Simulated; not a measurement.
`CC(O)(F)[SiH2]F` and `CC(O)F` differ in one atom or group.

PBE0-D4/def2-TZVP geometries, multiplicity 1. Each molecule was computed in one conformer, which needn't be the lowest.

```csv
property,`CC(O)(F)[SiH2]F`
HOMO energy (PBE0/def2-TZVPP) / eV,-8.54
size of the dipole moment (ωB97M-V/def2-TZVPP) / D,1.81
LUMO energy (ωB97M-V/def2-TZVPP) / eV,1.84
HOMO–LUMO gap (PBE/def2-TZVPP) / eV,6.27
HOMO energy (PBE/def2-TZVPP) / eV,-7.05
size of the dipole moment (PBE/def2-TZVPP) / D,1.80
```

Problem. What does the change do to each property? (An estimate is asked.)

Solution. The calculation gave: 
| property | `CC(O)F` | shift |
| --- | --- | --- |
| HOMO energy (PBE0/def2-TZVPP) / eV | -8.89 | -0.35 |
| size of the dipole moment (ωB97M-V/def2-TZVPP) / D | 1.63 | -0.18 |
| LUMO energy (ωB97M-V/def2-TZVPP) / eV | 2.46 | 0.62 |
| HOMO–LUMO gap (PBE/def2-TZVPP) / eV | 7.32 | 1.05 |
| HOMO energy (PBE/def2-TZVPP) / eV | -7.16 | -0.11 |
| size of the dipole moment (PBE/def2-TZVPP) / D | 1.53 | -0.27 |

With PBE0 the HOMO falls by 0.35 eV and the LUMO rises by 0.91 eV, so the gap widens by about 1.26 eV. PBE moves the HOMO by -0.11 eV and ωB97M-V by -0.52 eV. Dipoles are sizes alone; their direction can turn.

Positive LUMOs are unbound, so they and the gaps depend on the basis.

Wall times of runs on species here (9 to 12 atoms): PBE0-D4/def2-TZVPP single point (2 runs), 3.1 to 10 s each on 2 to 4 threads; PBE0-D4/def2-TZVP vibrational analysis, 3.9 min on 2 threads. They ran on Arm Neoverse V2 or Intel Xeon at 2.5 GHz. The hosts were shared, so the times are rough. The program was a development build.
